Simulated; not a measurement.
Pu36+, 58 electrons, occupied as [Xe] 4f1 5d1 6s2 (not the ground configuration). Method: scalar-relativistic Kohn-Sham, PBE, spin-polarised, spherical densities, finite nucleus; open shells are filled with parallel spins first (spin-orbit coupling, left out, can overturn this in heavy ions); Fermi nuclear charge, rms radius 5.8948 fm; computed with a radial shooting solver on a logarithmic mesh with Libxc functionals.

Normalised radial functions P(r) = r R(r), r in bohr:

```
   r/bohr * 5s down, o 5d up, + 5d down (the largest magnitude, 1.7, reaches the edge; | marks zero, & curves that meet)
 0.001802                             &   *
 0.002709                             &    *
 0.004042                             &     *
 0.006078                             &     *
  0.00914                             &   *
  0.01363                             |&
   0.0205                         *   | &
  0.03083                    *        |   &
    0.046                      *      |      &
  0.06917                             |   *      &
    0.104                             |         & *
   0.1552                           & *
   0.2334            *&               |
   0.3509                          &  |  *
   0.5236                             |                     &    *
   0.7873                             |            *    &
    1.184                             |* &
    1.766                             &
    2.656                             &
```

5s down: eigenvalue -1452.3 eV, 4 radial nodes at r = 0.0148, 0.0610, 0.156, 0.340 bohr, <r> = 0.539 bohr, 90 % of the charge inside 0.750 bohr. 5d up: eigenvalue -1140.1 eV, 2 radial nodes at r = 0.146, 0.367 bohr, <r> = 0.603 bohr, 90 % of the charge inside 0.851 bohr. 5d down (empty): eigenvalue -1137.3 eV, 2 radial nodes at r = 0.146, 0.367 bohr, <r> = 0.604 bohr, 90 % of the charge inside 0.851 bohr.

The run behind this took 0.35 s (wall time) on one thread (processor not recorded).
